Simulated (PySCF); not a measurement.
## Sm(HCOO)3: from a saddle point downhill

PySCF 2.14.0, RKS B3LYP, Sm lcecp-1-SVP with ECP51, O def2-SVP, C def2-SVP, H def2-SVP; non-relativistic Hamiltonian with scalar-relativistic core potentials where named; density fitting; no spin-orbit coupling. Relaxed within the symmetry of its start, the geometry (D3h) is

```xyz
13

Sm    0.0000    0.0000    0.0000
O     2.1274    0.0000    1.1038
O     2.1274    0.0000   -1.1038
C     2.7467    0.0000    0.0000
H     3.8576    0.0000    0.0000
O    -1.0637    1.8424    1.1038
O    -1.0637    1.8424   -1.1038
C    -1.3734    2.3787    0.0000
H    -1.9288    3.3407    0.0000
O    -1.0637   -1.8424    1.1038
O    -1.0637   -1.8424   -1.1038
C    -1.3734   -2.3788    0.0000
H    -1.9288   -3.3408    0.0000
```

and its lowest harmonic modes are -57, 16, 16, 48, 73, 73 cm⁻¹ (negative: unstable). It was moved along the lowest mode and relaxed again, within the group D3 that the move left.

(1) Where does it end, and how much lower?

(2) How do the contacts change?

(3) Is the end a minimum?

An lcecp potential fixes the number of 4f electrons, so in runs with it no electron can move into or out of that shell.

State: singlet in the valence, with the 4f electrons in the core potential.

Results:

(1) In D3, 0.005 eV lower, after 9 steps:
```xyz
13

Sm    0.0000    0.0000    0.0000
O     2.1270   -0.1654    1.0913
O     2.1270    0.1654   -1.0913
C     2.7463    0.0000    0.0000
H     3.8571    0.0000    0.0000
O    -0.9203    1.9247    1.0913
O    -1.2067    1.7593   -1.0913
C    -1.3732    2.3784    0.0000
H    -1.9286    3.3404    0.0000
O    -1.2067   -1.7593    1.0913
O    -0.9202   -1.9247   -1.0913
C    -1.3732   -2.3784    0.0000
H    -1.9285   -3.3404    0.0000
```

(2) 
```tsv
contact	saddle (Å)	end (Å)
Sm1–O2 (HCOO)	2.397	2.396
Sm1–O6 (HCOO)	2.397	2.396
Sm1–O10 (HCOO)	2.397	2.396
Sm1–O7 (HCOO)	2.397	2.396
Sm1–O11 (HCOO)	2.397	2.396
```


(3) Yes, as far as the noise of the softest modes lets one tell (those above −25 cm⁻¹ count as noise); lowest modes 54, 64, 65, 65, 76, 76 cm⁻¹.

Timing: 4 timed runs behind this (inputs of 13 atoms) needed 50 s to 2.5 min of wall time each, on 4 threads of Arm Neoverse V1. The hosts were shared with other jobs, which can slow a run.
